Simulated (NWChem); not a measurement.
|  | SMILES | formula | geometry optimised at |
|---|---|---|---|
| A | [Mg]([GeH3])[OH] | MgGeH4O | PBE0/def2-SVP |
| B | [OH][Be][GeH3] | BeGeH4O | PBE0/def2-SVP |
| C | [Te](O)[GeH3] | GeH4TeO | PBE0/def2-SVP |
| D | [Zn]([GeH3])[OH] | ZnGeH4O | PBE0/def2-SVP |

Task: Rank by lowest singlet excitation energy, lowest first, as NWChem gives it at PBE/def2-SVPD, TDA; def2 core potentials past Kr. Flexible species stand in one conformer each, which need not be the lowest.

Result: C (2.77 eV), A (4.81 eV), D (5.11 eV), B (6.05 eV)
